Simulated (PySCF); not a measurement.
**Computed structure and properties of La(CH3)3**

System: La(CH3)3 (singlet; a saddle point, relaxed within its symmetry); start: template (C3h). Method: PySCF 2.14.0, RKS PBE0, La def2-SVP with ECP46, C def2-SVP, H def2-SVP; non-relativistic Hamiltonian with scalar-relativistic core potentials where named; density fitting; no spin-orbit coupling.

Input of the relaxation:

```python
mol = gto.M(atom='''
La     0.00000     0.00000     0.00000
C      2.54600    -0.00000     0.00000
H      2.90927     0.51382    -0.89000
H      2.90927     0.51382     0.89000
H      2.90931    -1.02766     0.00000
C     -1.27300     2.20490     0.00000
H     -1.89962     2.26259    -0.89000
H     -1.89962     2.26259     0.89000
H     -0.56467     3.03337     0.00000
C     -1.27300    -2.20490     0.00000
H     -1.00965    -2.77641    -0.89000
H     -1.00965    -2.77641     0.89000
H     -2.34464    -2.00571     0.00000''',
    basis={'La': 'def2-SVP', 'C': 'def2-SVP', 'H': 'def2-SVP'},
    ecp={'La': 'def2-SVP'},
    charge=0, spin=0)
mf = dft.RKS(mol, xc='PBE0')
mf.grids.atom_grid = (50, 194)  # f atoms: unpruned, at least (60, 302)
mf = mf.density_fit()  # fitting sets: La def2-universal-JKFIT, C def2-universal-JKFIT, H def2-universal-JKFIT
mf.conv_tol = 1e-08; mf.max_cycle = 55
mf.kernel(dm0)  # dm0: converged density of the start geometry
# quasi-Newton relaxation in Cartesian coordinates to a largest gradient under 0.00045 Eh/bohr, steps kept in the point group
```

Run from Python with OMP_NUM_THREADS=2; the lines above give its settings. Where DIIS fails, smearing, a level shift and second-order steps follow.
It took 4.4 min on 2 threads of Intel(R) Xeon(R) Processor @ 2.50GHz (Skylake/Cascade Lake) (shared host), from the converged density of the start.

Course of the relaxation:

| step | energy above end (eV) | largest force component within the symmetry (eV/Å) |
| --- | --- | --- |
| 0 | 0.1246 | 1.301 |
| 1 | 0.0326 | 0.513 |
| 2 | 0.0058 | 0.095 |
| 3 | 0.0032 | 0.064 |
| 4 | 0.0019 | 0.033 |
| 5 | 0.0013 | 0.023 |
| 6 | 0.0009 | 0.019 |
| 7 | 0.0007 | 0.016 |
| 8 | 0.0004 | 0.018 |
| 9 | 0.0001 | 0.021 |
| 10 | 0.0000 | 0.011 |
| 11 | 0.0000 | 0.002 |

Relaxed geometry (C3h):

```xyz
13

La    0.0000    0.0000    0.0000
C     2.5191   -0.0272    0.0000
H     2.9283    0.5125   -0.8800
H     2.9283    0.5125    0.8800
H     2.9976   -1.0259    0.0000
C    -1.2361    2.1952    0.0000
H    -1.9080    2.2797   -0.8800
H    -1.9080    2.2797    0.8800
H    -0.6103    3.1090    0.0000
C    -1.2831   -2.1681    0.0000
H    -1.0203   -2.7922   -0.8800
H    -1.0203   -2.7922    0.8800
H    -2.3873   -2.0831    0.0000
```

```tsv
contact	Å
La1–C2 (CH3)	2.519
La1–C6 (CH3)	2.519
La1–C10 (CH3)	2.519
```

On the finer grid (75, 302):

```json
{"HOMO": "-5.82 eV", "LUMO": "-1.76 eV", "Dipole about the centre of mass": "0.00 D", "Set of Mulliken populations of La1 outside the core potential": "s 2.28, p 6.08, d 1.33, f 0.08", "D3(BJ) dispersion energy (not in the energies)": "-0.196 eV"}
```

```tsv
atom	Mulliken (e)	Löwdin (e)	spin (e)
La1	1.23	0.87	0.00
C2	-0.57	-0.41	0.00
H3	0.05	0.04	0.00
H4	0.05	0.04	0.00
H5	0.06	0.04	0.00
C6	-0.57	-0.41	0.00
H7	0.05	0.04	0.00
H8	0.05	0.04	0.00
H9	0.06	0.04	0.00
C10	-0.57	-0.41	0.00
H11	0.05	0.04	0.00
H12	0.05	0.04	0.00
H13	0.06	0.04	0.00
```

On the grid (50, 194), as all that follows. Harmonic modes: 4 unstable, so a saddle point once the symmetry is let go (counted below −25 cm⁻¹); lowest -122 cm⁻¹ (negative: unstable), highest 3085 cm⁻¹, zero-point energy 2.642 eV.

Taking off one CH3 (charge -1, singlet; the rest: singlet) in vacuum, both parts rigid, costs 8.86 eV; the small basis without counterpoise inflates it. Most of it is the attraction of opposite charges; other ways to part are cheaper, and one spin state was tried for the rest.

Rigid scan of CH3 along the line from its metal:

(distance to C2 (Å), energy (eV)): (2.22, 0.495), (2.32, 0.195), (2.42, 0.044), (2.52, 0.000), (2.62, 0.035), (2.72, 0.125), (2.92, 0.410), (3.22, 0.948), (3.62, 1.665), (4.12, 2.418)

One start shape was tried, so this needn't be the lowest isomer.
